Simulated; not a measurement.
Calculated with an electronic-structure code (gas phase, PBE0-D4/def2-TZVP geometries, no zero-point term in ΔE). CCSD(T)/CBS is the MP2 limit (def2-TZVPP, def2-QZVPP) plus CCSD(T) − MP2 in def2-TZVPP, frozen cores. This one scheme is used for every species. Functionals use def2-TZVPP. HSE06 is defined as in plane-wave codes. One conformer a species, not always the lowest.

Reaction (ligand exchange at the Si–O bond): `N#CO[SiH3]` + `C#CN` → `C#CN[SiH3]` + `N#CO`

`N#CO[SiH3]`:

```xyz
7

N     2.430   -0.497    1.149
C     1.287   -0.412    1.013
O     0.018   -0.328    0.894
Si   -0.775    0.210   -0.508
H    -2.201    0.135   -0.142
H    -0.334    1.594   -0.788
H    -0.425   -0.702   -1.618
```

`C#CN`:

```xyz
6

C     0.045    0.218   -1.428
C    -0.056    0.012   -0.249
N    -0.231   -0.242    1.059
H     0.139    0.403   -2.470
H     0.364   -0.964    1.436
H    -0.262    0.574    1.652
```

`C#CN[SiH3]`:

```xyz
9

C    -2.045   -0.708    0.951
C    -0.888   -0.675    0.623
N     0.387   -0.587    0.231
Si    1.012    0.747   -0.697
H    -3.065   -0.748    1.246
H     0.988   -1.347    0.507
H     2.446    0.431   -0.909
H     0.303    0.863   -1.996
H     0.862    2.024    0.045
```

`N#CO`:

Cartesian coordinates in Å:
```
N -1.323 0.707 -0.602
C -0.310 0.285 -0.250
O 0.857 -0.141 0.100
H 0.776 -0.851 0.751
```

Q: Is it downhill or uphill in electronic energy at CCSD(T)/CBS, and by how much? (Estimate.)

A: the program gave: Uphill: ΔE = +41.2 kJ/mol.

Q: What do these levels give: LDA (SPW92), HSE06-D4, ωB97X-V, revPBE, r2SCAN0, HSE06, HF/def2-SVP, CCSD(T)/def2-SVP, CCSD/def2-TZVPP, SCS-MP2/def2-QZVPP, MP2/CBS(def2), CCSD/CBS(def2)? (Estimate.)

A: Computed: LDA (SPW92) 34.0, HSE06-D4 37.0, ωB97X-V 41.7, revPBE 38.8, r2SCAN0 41.4, HSE06 38.4, HF/def2-SVP 42.3, CCSD(T)/def2-SVP 35.3, CCSD/def2-TZVPP 41.8, SCS-MP2/def2-QZVPP 43.5, MP2/CBS(def2) 41.4, CCSD/CBS(def2) 42.2 kJ/mol.

Largest T1 diagnostic among the species: 0.014.

At CCSD(T), def2-SVP lies −5.9 kJ/mol from the extrapolated value and def2-TZVPP −0.4 kJ/mol. Leaving LDA and LC-ωPBE aside and taking each functional with its dispersion term where it has one, the values, not all of them listed here, spread over 9.8 kJ/mol, from revPBE-D4 to BHLYP-D4. LDA lies −3.8 kJ/mol from PBE without D4.

Wall times of runs on species here (4 to 9 atoms): HSE06-D4/def2-TZVPP single point, 0.6 s on 2 threads; revPBE-D4/def2-TZVPP single point (4 runs), 0.5 to 1.7 s each on 2 threads; LC-wPBE/def2-TZVPP single point (3 runs), 1.2 to 2.4 s each on 2 threads; wB97X-V/def2-TZVPP single point (4 runs), 1.6 to 7 s each on 2 threads; CCSD(T)/def2-TZVPP single point (4 runs), 3.3 to 44 s each on 2 threads; CCSD(T)/def2-QZVPP single point (2 runs), 18 s to 2.9 min each on 2 threads, plus one NVIDIA H100 GPU for one of the runs. They ran on various AMD EPYC and Arm Neoverse processors (where recorded). Some hosts and some GPUs were shared with other jobs. The program was a development build.
